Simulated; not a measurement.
Ideal-gas functions of `[F][GeH]([SH])[Cl]` at 600 K and 1 bar, from a frequency run at PBE0-D4/def2-TZVP.

Molar mass 161.14 g/mol, point group C1 (symmetry number 1), electronic degeneracy 1, moments of inertia 131.933, 239.795, 325.456 u Å². Harmonic wavenumbers (cm⁻¹, unscaled): 106, 169, 196, 204, 418, 448, 653, 699, 725, 800, 2210, 2710.

Use S(trans) = R[1.5 ln M + 2.5 ln T − 1.1517]; rotational temperatures θ = 24.2544 K / I; S(rot) = R[ln(√π/σ · √(T³/θAθBθC)) + 1.5]; for each mode x = 1.438777 ν̃/T, S = R[x/(eˣ − 1) − ln(1 − e⁻ˣ)] and H = RT x/(eˣ − 1); 1 cm⁻¹ = 0.0119627 kJ/mol; R = 8.31446 J/(mol·K).

Problem. By hand: the entropy, in J/(mol·K).

Solution. Translation 186.8. Rotation: θ = 0.1838, 0.1011, 0.0745 K, giving 124.4. Vibration, mode by mode: 19.73, 15.88, 14.67, 14.34, 8.63, 8.11, 5.39, 4.93, 4.69, 4.07, 0.26, 0.09, in all 100.8. Electronic 0.0. Sum 412.0 J/(mol·K).

Problem. By hand: H − E and G − E in kJ/mol, counted from the electronic energy.

Solution. Zero-point energy ½ × 9338 × 0.0119627 = 55.9; thermal vibration 29.5; translation, rotation and pV give 4 RT = 20.0. H − E = 105.4 kJ/mol, and G − E = 105.4 − 600 × 412.0/1000 = -141.8 kJ/mol.

Vibration gives 24 % of the entropy, 19.7 J/(mol·K) of it from the mode under 150 cm⁻¹: soft modes count most, and the harmonic formula is weakest for them. The sum counts one conformer and one mirror image; others add a mixing term.

Wall times of runs on this molecule (6 atoms): PBE0-D4/def2-TZVP relaxation, 39 s; PBE0-D4/def2-TZVP vibrational analysis, 1.7 min. They ran on 2 threads (processor not recorded). The program was a development build.
